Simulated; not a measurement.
Consider the germylene loss: `O=C[Se][GeH3]` → `O=C[SeH]` + `[GeH2]`.

Calculated with an electronic-structure code (gas phase, PBE0-D4/def2-TZVP geometries, no zero-point term in ΔE). CBS: MP2 limit from def2 TZ/QZ plus the TZ coupled-cluster correction, frozen cores. DFT in def2-TZVPP. For Ge, Se outer-core shells are correlated without core-valence functions, which leaves a few kJ/mol of doubt a bond. Scalar relativity is left out up to krypton. Each species was taken in one conformer, which may not be the lowest.

Problem. Is it downhill or uphill in electronic energy at CCSD(T)/CBS, and by how much? (An estimate is asked.)

Solution. The program gave: Uphill: ΔE = +237.9 kJ/mol.

Problem. What do these levels give: PBE, PBE0, SCS-MP2/def2-TZVPP, CCSD/def2-TZVPP, CCSD(T)/def2-TZVPP, SCS-MP2/def2-QZVPP? (An estimate is asked.)

Solution. Computed: PBE 224.3, PBE0 235.9, SCS-MP2/def2-TZVPP 242.4, CCSD/def2-TZVPP 233.1, CCSD(T)/def2-TZVPP 239.5, SCS-MP2/def2-QZVPP 241.5 kJ/mol.

Largest T1 diagnostic among the species: 0.015.

In def2-TZVPP, CCSD(T) changes the Hartree–Fock value by +31.3 kJ/mol (the triples alone add +6.4 kJ/mol) and MP2 changes it by +51.9 kJ/mol. The D4 term adds +14.4 kJ/mol with B3LYP and +7.6 kJ/mol with PBE0; it sums over pairs of atoms, weighted by their polarisabilities, and B3LYP, whose exchange is more repulsive, gets the larger term.

B3LYP here is the variant with VWN-RPA as its local correlation; programs differ in this.

Wall-clock times of runs on species here (3 to 8 atoms): PBE0-D4/def2-TZVPP single point (3 runs), 0.55 to 3.3 s each; MP2/def2-QZVPP single point (2 runs), 16 to 23 s each; PBE0-D4/def2-TZVP relaxation (3 runs), 2.7 to 31 s each; CCSD(T)/def2-TZVPP single point (3 runs), 1.2 s to 2.7 min each. They ran on 2 to 4 threads of Arm Neoverse N1 or Arm Neoverse V2 (where recorded). Some hosts were shared, and the program was a development build.
